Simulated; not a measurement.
Born–Oppenheimer molecular dynamics of Cl₃FGeH₂O (8 atoms, charge 0, multiplicity 1). It starts at the highest image of a converged band. Of that band: The profile has 2 maxima (images 3, 6) with wells between them (image 5): this band takes more than one step, which may be the mechanism or a detour left from its start path. A vibrational analysis at the climbing image gives one clearly imaginary mode, 575i cm⁻¹: a first-order saddle point.

Level of theory: RKS BLYP-D4/def2-SVP.

| Quantity | Value |
| --- | --- |
| ensemble | NVE (velocity Verlet) |
| time step | 0.5 fs |
| steps asked | 200 |
| starting velocities drawn for | 300 K |
| seed | 6959 |

First frame:

```xyz
8
Properties=species:S:1:pos:R:3
Ge 0.118 -0.239 -0.042
O 0.112 -0.031 1.913
H -0.778 0.102 2.302
Cl 1.999 0.328 -0.950
Cl -1.137 1.568 -0.309
Cl -1.140 -1.725 -1.019
F 1.041 -1.796 0.949
H 0.597 -1.103 1.839
```

Question: What does the run give?

Answer: All steps were run.

```
steps done                                               : 200
time covered                                             : 100 fs
mean temperature over the second half                    : 437 K
spread of the potential energy over the second half      : 3.1 meV per atom
mean potential energy of the second half above the start : -13.2 meV per atom
```

The conserved energy stayed within 0.13 meV per atom of its start (net change 0.002 meV per atom), so the integration is sound. The kinetic energy rose, since the run started high on the potential surface and went downhill. It ends in pieces (Cl3FGe + H2O), so much of that is their flight and rotation, not heat. A run of 0.1 ps of so small a system gives no equilibrium averages. The orbitals stay closed-shell, which can raise the energy where a bond breaks towards radicals; this wasn't checked here.

Question: What happens to the structure?

Answer: Between its relaxed ends the band would form Ge1–F7, O2–H8 and break Ge1–O2, F7–H8. These pairs go: Ge1–F7 2.06 → 1.72 Å, O2–H8 1.18 → 0.99 Å, Ge1–O2 1.97 → 2.79 Å, F7–H8 1.21 → 2.88 Å. In the last frame they stand as after the step (other bonds may differ from the relaxed reactants and products). It ends as Cl3FGe + H2O. Pairs count as bonded within 1.25 times the sum of covalent radii (0.12 Å more for H–H). This is one draw of velocities; another would differ in detail.

Question: How do temperature and energy run in time?

Answer: 
```json
{"time (fs)": "0", "T (K)": "300", "potential energy less start (eV)": "0.000", "conserved less start (meV/atom)": "0.00"}
{"time (fs)": "5", "T (K)": "240", "potential energy less start (eV)": "0.047", "conserved less start (meV/atom)": "0.04"}
{"time (fs)": "10", "T (K)": "198", "potential energy less start (eV)": "0.079", "conserved less start (meV/atom)": "0.04"}
{"time (fs)": "15", "T (K)": "233", "potential energy less start (eV)": "0.052", "conserved less start (meV/atom)": "0.08"}
{"time (fs)": "20", "T (K)": "315", "potential energy less start (eV)": "-0.011", "conserved less start (meV/atom)": "0.10"}
{"time (fs)": "25", "T (K)": "371", "potential energy less start (eV)": "-0.054", "conserved less start (meV/atom)": "0.11"}
{"time (fs)": "30", "T (K)": "418", "potential energy less start (eV)": "-0.091", "conserved less start (meV/atom)": "0.11"}
{"time (fs)": "35", "T (K)": "464", "potential energy less start (eV)": "-0.126", "conserved less start (meV/atom)": "0.09"}
{"time (fs)": "40", "T (K)": "493", "potential energy less start (eV)": "-0.149", "conserved less start (meV/atom)": "0.03"}
{"time (fs)": "45", "T (K)": "495", "potential energy less start (eV)": "-0.151", "conserved less start (meV/atom)": "0.01"}
{"time (fs)": "50", "T (K)": "463", "potential energy less start (eV)": "-0.126", "conserved less start (meV/atom)": "-0.01"}
{"time (fs)": "55", "T (K)": "451", "potential energy less start (eV)": "-0.117", "conserved less start (meV/atom)": "-0.01"}
{"time (fs)": "60", "T (K)": "425", "potential energy less start (eV)": "-0.097", "conserved less start (meV/atom)": "0.05"}
{"time (fs)": "65", "T (K)": "415", "potential energy less start (eV)": "-0.088", "conserved less start (meV/atom)": "0.08"}
{"time (fs)": "70", "T (K)": "404", "potential energy less start (eV)": "-0.080", "conserved less start (meV/atom)": "0.11"}
{"time (fs)": "75", "T (K)": "419", "potential energy less start (eV)": "-0.091", "conserved less start (meV/atom)": "0.13"}
{"time (fs)": "80", "T (K)": "453", "potential energy less start (eV)": "-0.118", "conserved less start (meV/atom)": "0.09"}
{"time (fs)": "85", "T (K)": "483", "potential energy less start (eV)": "-0.142", "conserved less start (meV/atom)": "0.04"}
{"time (fs)": "90", "T (K)": "479", "potential energy less start (eV)": "-0.139", "conserved less start (meV/atom)": "0.02"}
{"time (fs)": "95", "T (K)": "429", "potential energy less start (eV)": "-0.100", "conserved less start (meV/atom)": "-0.01"}
{"time (fs)": "100", "T (K)": "384", "potential energy less start (eV)": "-0.065", "conserved less start (meV/atom)": "0.00"}
```

The run took 2.2 min on 4 threads of AMD EPYC 9R45 96-Core Processor (Zen 5) (shared host), peak memory 0.21 GiB.
